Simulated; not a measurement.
All-electron atom: Bi4+ in [Xe] 4f14 5d10 6s1. All-electron calculation, non-relativistic Kohn-Sham, exchange-only r2SCAN, spin-polarised, spherical densities, point nucleus; open shells are filled with parallel spins first (spin-orbit coupling, left out, can overturn this in heavy ions); meta-GGA in the generalised Kohn-Sham scheme; relativity is left out, which matters for an element this heavy. Program: a radial shooting solver on a logarithmic mesh with Libxc functionals.

Local quantities along the radius. ELF = 1/(1 + alpha^2) is the electron localisation function; alpha = (tau - tau_W)/tau_unif compares the Pauli kinetic energy density with that of the uniform gas (summed over spins); 4 pi r^2 rho is in e/bohr.

r (bohr)    ELF    alpha  4 pi r^2 rho
0.001467  0.999  0.02720         8.713
0.001708  0.999  0.02870         11.35
0.001972  0.999  0.03045         14.48
0.002296  0.999  0.03274         18.60
0.002652  0.999  0.03546         23.39
0.003087  0.998  0.03911         29.50
0.003565  0.998  0.04355         36.36
0.00415   0.998  0.04967         44.73
0.004793  0.997  0.05741         53.66
0.00558   0.995  0.06852         63.91
0.006444  0.993  0.08318         73.99
0.007502  0.989   0.1053         84.42
0.008664  0.982   0.1361         93.35
0.01009   0.967   0.1852         100.9
0.01165   0.938   0.2570         105.5
0.01356   0.876   0.3757         107.2
0.01566   0.768   0.5490         106.0
0.01823   0.602   0.8129         102.7
0.02105   0.445    1.116         99.54
0.02451   0.346    1.374         98.66
0.02831   0.336    1.406         102.3
0.03295   0.410    1.199         111.9
0.03806   0.534   0.9338         125.3
0.04431   0.655   0.7259         139.9
0.05117   0.711   0.6379         149.4
0.05957   0.693   0.6650         150.5
0.06879   0.600   0.8168         143.2
0.08009   0.457    1.091         132.0
0.09249   0.378    1.283         125.8
0.1077    0.422    1.171         128.9
0.1244    0.554   0.8973         138.0
0.1448    0.671   0.7006         143.1
0.1672    0.679   0.6875         134.4
0.1946    0.542   0.9194         112.5
0.2248    0.349    1.367         92.40
0.2617    0.317    1.467         85.45
0.3022    0.488    1.024         92.44
0.3518    0.676   0.6925         99.69
0.4063    0.728   0.6109         93.30
0.473     0.655   0.7266         72.12
0.5463    0.454    1.097         49.13
0.636     0.271    1.640         32.91
0.7345    0.323    1.447         27.12
0.855     0.576   0.8575         25.75
0.9875    0.720   0.6235         23.50
1.15      0.721   0.6226         18.46
1.328     0.625   0.7740         12.64
1.546     0.453    1.098         7.386
1.785     0.298    1.534         4.042
2.078     0.221    1.875         2.028
2.4       0.233    1.815         1.020
2.794     0.306    1.506        0.4592
3.226     0.379    1.279        0.1866
3.756     0.397    1.231       0.05690
4.338     0.324    1.445       0.01381
5.05      0.165    2.251      0.002147
5.832     0.045    4.595     0.0002467

On this mesh the ELF has minima near r = 0.028, 0.092, 0.26, 0.64, 2.1 bohr, which separate the shells, and maxima near 0.051 (0.71), 0.17 (0.68), 0.41 (0.73), 1.1 (0.72), 3.8 (0.40).

Self-consistent cycle (total energy in hartree, residual of the potential): 1: -20064.72960, 2e+01; 2: -20085.42669, 8e+00; 3: -20091.68816, 1e+00; 4: -20091.68143, 7e-01; 5: -20091.74149, 1e-01; 6: -20091.74324, 6e-03; 7: -20091.74325, 4e-03; 8: -20091.74326, 5e-04; 9: -20091.74326, 4e-05; 10: -20091.74326, 1e-05; 11: -20091.74326, 1e-06.

Timing: the calculation behind this took 0.27 s of wall time on one thread (processor not recorded).
